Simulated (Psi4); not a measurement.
Psi4 was given this input:
```
memory 2 GB

molecule mol {
0 1
  Si    1.493033   -0.294674    0.377757
  N     0.071777   -0.112458   -0.595000
  Si   -1.522670    0.358034   -0.109403
  H     2.600860   -0.448419   -0.566127
  H     1.616449    0.914355    1.188042
  H     1.410228   -1.470968    1.253170
  H     0.117434   -0.570145   -1.490852
  H    -2.189297   -0.691900    0.671698
  H    -2.257680    0.603145   -1.350981
  H    -1.385520    1.564090    0.703100
}

set basis def2-tzvpp
set reference rks

energy('blyp')
print_variables()
```

**Question.** What does this run give for the number of basis functions, nuclear repulsion energy, dipole moment?

**Answer.** 
* **number of basis functions**: 213
* **nuclear repulsion energy**: 157.3142 Eh
* **dipole moment**: 0.78 D
